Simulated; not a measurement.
Gas-phase electronic energies from the program, PBE0-D4/def2-TZVP geometries. CCSD(T)/CBS is the MP2 limit (def2-TZVPP, def2-QZVPP) plus CCSD(T) − MP2 in def2-TZVPP, frozen cores. Functionals use def2-TZVPP. Elements past krypton have def2 core potentials. For Se, Sn outer-core shells are correlated without core-valence functions, which leaves a few kJ/mol of doubt a bond. Scalar relativity is left out up to krypton. Each species was taken in one conformer, which may not be the lowest.

`C#C[Se]BF` + `N[CH2][SnH3]` → `FBN[CH2][SnH3]` + `C#C[SeH]`  (ligand exchange at a B–Se bond)

`C#C[Se]BF`:

```xyz
7

C     2.150    0.281   -0.203
C     1.158   -0.222    0.254
Se   -0.292   -1.040    1.002
B    -1.720   -0.120    0.060
F    -1.482    0.809   -0.835
H     3.023    0.733   -0.614
H    -2.836   -0.441    0.336
```

`N[CH2][SnH3]`:

Z-matrix (Å, degrees):
```
C
Sn 1 2.157
N 1 1.455 2 109.3
H 1 1.099 2 109.2 3 127.2
H 1 1.093 2 106.3 3 -117.6
H 2 1.706 1 110.5 3 70.9
H 2 1.712 1 108.1 3 -48.5
H 2 1.712 1 110.9 3 -167.7
H 3 1.013 1 111.2 2 -175.6
H 3 1.012 1 111.2 2 65.2
```

`FBN[CH2][SnH3]`:

Cartesian coordinates in Å:
```
F 2.414 1.172 0.104
B 1.698 0.716 1.142
N 0.671 -0.194 0.915
C 0.253 -0.719 -0.366
Sn -1.696 0.018 -0.968
H 1.956 1.101 2.244
H 0.136 -0.509 1.707
H 0.232 -1.812 -0.355
H 0.975 -0.416 -1.124
H -2.243 -0.764 -2.386
H -2.790 -0.296 0.311
H -1.606 1.702 -1.225
```

`C#C[SeH]`:

```xyz
5

C    -1.064   -0.703    0.278
C    -0.030   -0.222   -0.105
Se    1.557    0.385   -0.765
H    -1.981   -1.119    0.623
H     1.518    1.659   -0.031
```

```json
{"species": "`C#C[Se]BF`", "B97M-V energy (Eh)": "-2603.27373"}
{"species": "`N[CH2][SnH3]`", "B97M-V energy (Eh)": "-311.36201"}
{"species": "`FBN[CH2][SnH3]`", "B97M-V energy (Eh)": "-436.18840"}
{"species": "`C#C[SeH]`", "B97M-V energy (Eh)": "-2478.47511"}
```

Problem. Work out ΔE.

Solution. ΔE = (-436.18840) + (-2478.47511) − (-2603.27373) − (-311.36201) = -0.02777 Eh = -72.9 kJ/mol. CCSD(T)/CBS gives -71.2 kJ/mol.

Largest T1 diagnostic among the species: 0.013.

Leaving LDA and LC-ωPBE aside and taking each functional with its dispersion term where it has one, the values, not all of them listed here, spread over 15.5 kJ/mol, from CAM-B3LYP-D4 to revPBE-D4. LDA lies −11.9 kJ/mol from PBE without D4. From BLYP to BHLYP (50 % exact exchange), in def2-TZVPP and without D4, ΔE moves by −5.1 kJ/mol.

Wall times of runs on species here (5 to 12 atoms): revPBE-D4/def2-TZVPP single point (4 runs), 1.1 to 2.6 s each; LC-wPBE/def2-TZVPP single point (4 runs), 1.5 to 3.8 s each; CAM-B3LYP-D4/def2-TZVPP single point (4 runs), 2 to 4.5 s each; B97M-V/def2-TZVPP single point (4 runs), 4 to 13 s each; PBE0-D4/def2-TZVP relaxation (4 runs), 9 to 98 s each; PBE0-D4/def2-TZVP vibrational analysis (4 runs), 39 s to 3.5 min each. They ran on 2 to 4 threads of various AMD EPYC, Arm Neoverse and Intel Xeon processors (where recorded). Some hosts were shared, and the program was a development build.
